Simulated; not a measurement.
`CS[SiH2][GeH3]` + H₂S → `[SH][GeH3]` + `CS[SiH3]`  (cleavage of the Ge–Si bond)

Computed with an electronic-structure code on PBE0-D4/def2-TZVP structures; ΔE is electronic, products minus reactants. CBS: MP2 limit from def2 TZ/QZ plus the TZ coupled-cluster correction, frozen cores. This one scheme is used for every species. Functionals use def2-TZVPP. B3LYP here is the variant with VWN-RPA as its local correlation; programs differ in this. For Ge outer-core shells are correlated without core-valence functions, which leaves a few kJ/mol of doubt a bond. Scalar relativity is left out up to krypton. Each species was taken in one conformer, which may not be the lowest.

(1) Is it downhill or uphill in electronic energy at CCSD(T)/CBS, and by how much? (Estimate.)

(2) What do these levels give: revPBE-D4, BLYP-D4, B97M-V, B3LYP, r2SCAN0, BHLYP, LC-ωPBE, CCSD/def2-SVP, CCSD/def2-TZVPP, HF/def2-QZVPP, MP2/def2-QZVPP, MP2/CBS(def2)? (Estimate.)

Largest T1 diagnostic among the species: 0.012.

Answers

(1) Computed: Downhill: ΔE = -21.9 kJ/mol.

(2) Computed: revPBE-D4 -17.4, BLYP-D4 -20.4, B97M-V -24.9, B3LYP -28.6, r2SCAN0 -25.7, BHLYP -33.0, LC-ωPBE -24.6, CCSD/def2-SVP -25.9, CCSD/def2-TZVPP -25.2, HF/def2-QZVPP -43.7, MP2/def2-QZVPP -27.3, MP2/CBS(def2) -26.4 kJ/mol.

In def2-TZVPP, CCSD(T) changes the Hartree–Fock value by +19.5 kJ/mol (the triples alone add +1.5 kJ/mol) and MP2 changes it by +15.1 kJ/mol. Leaving LDA and LC-ωPBE aside and taking each functional with its dispersion term where it has one, the values, not all of them listed here, spread over 12.9 kJ/mol, from B2PLYP to PBE-D4. LDA lies +6.9 kJ/mol from PBE without D4.

Wall times of runs on species here (3 to 12 atoms): CCSD(T)/def2-SVP single point (4 runs), 0.15 to 3.9 s each; PBE0-D4/def2-TZVPP single point (4 runs), 0.25 to 2.3 s each; MP2/def2-QZVPP single point (3 runs), 6.5 to 17 s each; PBE0-D4/def2-TZVP vibrational analysis (4 runs), 2.9 s to 1.7 min each. They ran on 2 to 4 threads of Arm Neoverse V2 or Intel Xeon 6975P-C (where recorded). Some hosts were shared with other jobs. The program was a development build.
